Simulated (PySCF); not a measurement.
C4H12GaN2, charge +1. Atoms are numbered in the order given.

```xyz
19

Ga     0.0000     0.0000     0.0000
N      0.0000     0.0000     1.7683
C     -0.8776     0.8776     2.5517
C      0.8776    -0.8776     2.5517
H     -1.5464     0.2708     3.1991
H     -0.2708     1.5464     3.1991
H     -1.5102     1.5102     1.8990
H      1.5464    -0.2708     3.1991
H      0.2708    -1.5464     3.1991
H      1.5102    -1.5102     1.8990
N      0.0000     0.0000    -1.7683
C     -0.8776    -0.8776    -2.5517
C      0.8776     0.8776    -2.5517
H     -1.5464    -0.2708    -3.1991
H     -0.2708    -1.5464    -3.1991
H     -1.5102    -1.5102    -1.8990
H      1.5464     0.2708    -3.1991
H      0.2708     1.5464    -3.1991
H      1.5102     1.5102    -1.8990
```
Charge +1, spin multiplicity 1.

Geometry optimised at PBE-D3(BJ)/def2-SVP. The multiplicity is an assumed one; other spin states were not compared. The isomer is the one that the SMILES or the coordinates give; other isomers of the formula were not compared. Other conformers were not sampled.

Calculation: B3LYP/def2-SVP (PySCF).

Symmetry labels are those of the subgroup D2 that the program uses (full group D2d).

Computed valence orbital energies around the gap with their symmetry:
| orbital | symmetry | energy (eV) |
|---|---|---|
| HOMO−7 | A | -14.87 |
| HOMO−6 | B1 | -14.87 |
| HOMO−5 | A | -14.74 |
| HOMO−4 | B2 | -14.67 |
| HOMO−3 | B3 | -14.67 |
| HOMO−2 | B1 | -13.97 |
| HOMO−1 | B2 | -11.26 |
| HOMO | B3 | -11.26 |
| LUMO | A | -6.60 |
| LUMO+1 | B2 | -5.58 |
| LUMO+2 | B3 | -5.58 |
| LUMO+3 | A | -2.26 |
